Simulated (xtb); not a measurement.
Here is a job for xtb.
```
$ xtb mol.xyz --gfn 1 --uhf 1 --etemp 1000 --json

# file mol.xyz
6

O      1.10060237     0.24623812    -0.40163761
C      0.04080672     0.35782363     0.20588499
H     -0.13643991     1.23632292     0.85189864
C     -1.01342987    -0.57729769     0.14786655
H     -1.92306138    -0.43095485     0.70132559
H     -0.90957881    -1.45842865    -0.46263256
```

Task: What does this run give for the total energy (a free energy at this electronic temperature), dipole moment?

Result: 
```json
{
  "total energy (a free energy at this electronic temperature)": "-10.4407 Eh",
  "dipole_moment": "4.14 D"
}
```
